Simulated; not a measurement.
Th II, configuration [Rn] 6d1 7s2 (the NIST ground configuration).

All-electron calculation, Dirac Kohn-Sham, Slater X-alpha with alpha = 0.806, spin-unpolarised, spherical densities, finite nucleus; open shells are shared between the two j in proportion to 2j + 1; Fermi nuclear charge, rms radius 5.7848 fm. Program: a radial shooting solver on a logarithmic mesh with Libxc functionals.

Energy parts (eV):
| part | energy |
|---|---|
| total | -723558.40 |
| kinetic | 874958.85 |
| electron-nucleus | -1854782.95 |
| Hartree | 270657.92 |
| exchange | -14392.22 |

Orbitals (lengths in bohr, moments of r in powers of bohr; r(90%) holds 90 % of the orbital's charge):
orbital  occ.  eigenvalue (eV)   <1/r>  r(90%)
1s1/2       2        -109804.5   117.8  0.0261
2s1/2       2        -20381.38   29.68  0.0923
2p1/2       2        -19673.83   29.67  0.0800
2p3/2       4        -16229.39   22.24  0.0932
3s1/2       2        -5123.208   10.83   0.224
3p1/2       2        -4794.841   10.75   0.216
3p3/2       4        -4004.935   8.790   0.241
3d3/2       4        -3469.760   8.697   0.216
3d5/2       6        -3307.202   8.292   0.223
4s1/2       2        -1298.019   4.644   0.474
4p1/2       2        -1149.664   4.540   0.478
4p3/2       4        -945.3930   3.861   0.528
4d3/2       4        -704.7005   3.682   0.538
4d5/2       6        -666.7724   3.539   0.554
4f5/2       6        -350.2410   3.266   0.568
4f7/2       8        -340.5096   3.213   0.576
5s1/2       2        -293.7602   2.048   0.982
5p1/2       2        -236.7386   1.939    1.03
5p3/2       4        -189.4093   1.689    1.14
5d3/2       4        -105.2156   1.467    1.32
5d5/2       6         -98.1989   1.414    1.36
6s1/2       2         -54.4584  0.8762    2.15
6p1/2       2         -37.6984  0.7803    2.42
6p3/2       4         -29.4078  0.6796    2.73
6d3/2     0.4         -10.2501  0.4698    4.07
7s1/2       2         -10.2071  0.3466    5.21
6d5/2     0.6          -9.5709  0.4501    4.24

The highest occupied level is 6d5/2 at -9.571 eV. The density falls to 0.001 e/bohr^3 at r = 5.05 bohr. Summed over all electrons, <r^2> = 86.68 bohr^2, which gives a Langevin (diamagnetic) susceptibility term of -68.7 x 10^-6 cm^3/mol.

Timing: the calculation behind this took 0.2 s of wall time on one thread (processor not recorded).
